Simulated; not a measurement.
These are the eigenvalues of the occupied orbitals of an atom or ion with whole-number occupations (eV). All-electron calculation, Dirac Kohn-Sham, PW91, spin-unpolarised, spherical densities, point nucleus. Program: a radial shooting solver on a logarithmic mesh with Libxc functionals.

| orbital | eigenvalue |
|---|---|
| 1s1/2 | -98482.32 |
| 2s1/2 | -17931.04 |
| 2p1/2 | -17248.71 |
| 2p3/2 | -14496.31 |
| 3s1/2 | -4411.281 |
| 3p1/2 | -4102.700 |
| 3p3/2 | -3480.154 |
| 3d3/2 | -2980.986 |
| 3d5/2 | -2850.714 |
| 4s1/2 | -1066.161 |
| 4p1/2 | -930.3271 |
| 4p3/2 | -773.8194 |
| 4d3/2 | -554.5352 |
| 4d5/2 | -525.3937 |
| 4f5/2 | -239.1573 |
| 4f7/2 | -232.1145 |
| 5s1/2 | -220.2259 |
| 5p1/2 | -171.0461 |
| 5p3/2 | -138.2905 |
| 5d3/2 | -67.9378 |
| 5d5/2 | -63.4975 |
| 6s1/2 | -40.0835 |
| 6p1/2 | -27.9108 |
| 6p3/2 | -23.5528 |

Which element is it, and in what charge state? The configuration may be excited. Open shells, if any, fill j = l - 1/2 first.

Answer. Z = 86, radon, charge +2: Rn2+ in [Hg] 6p4. The list shows which subshells hold electrons but not how many an open one holds; the 1s level, -3619.2 hartree, gives Z - s = 85.1 by -(Z - s)^2/2, which with screening and relativity narrows Z to a few neighbours, and the depths of the outer levels then fix element, charge and occupations together.

The run behind this took 0.26 s of wall time on one thread (processor not recorded).
